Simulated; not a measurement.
Basis-set extrapolation for C2H3ClFNSi (`C[Si](F)(Cl)C#N`) (PBE0-D4/def2-TZVP geometry, frozen core). Multiplicity 1, RHF reference.

|  | def2-TZVPP | def2-QZVPP |
| --- | --- | --- |
| HF | -980.072970 | -980.105087 |
| MP2 correlation | -1.057185 | -1.143864 |
| CCSD(T) correlation | -1.135908 | not run |

Energies in hartree. Use E(X) = E(∞) + A·exp(−7.88·√X) for Hartree–Fock and E(X) = E(∞) + B·X^(−2.97) for correlation, with X = 3 and 4, and add CCSD(T) minus MP2 of the smaller set to the MP2 limit.

Task: What is the CCSD(T) energy at the basis-set limit?

Result: HF limit: -980.105087 + (-0.032117) × 0.13774 = -980.10951. MP2 limit: -1.143864 + (-0.086679) × 0.74074 = -1.20807. Higher-order term: -1.135908 − (-1.057185) = -0.07872. Total: -981.39630 hartree, 5.10 eV below CCSD(T)/def2-TZVPP.

Wall time of a run on this molecule: PBE0-D4/def2-TZVP vibrational analysis, 1.8 min. It ran on one NVIDIA H100 GPU, with 2 threads of AMD EPYC 7R13. Shared host and GPU; development build.
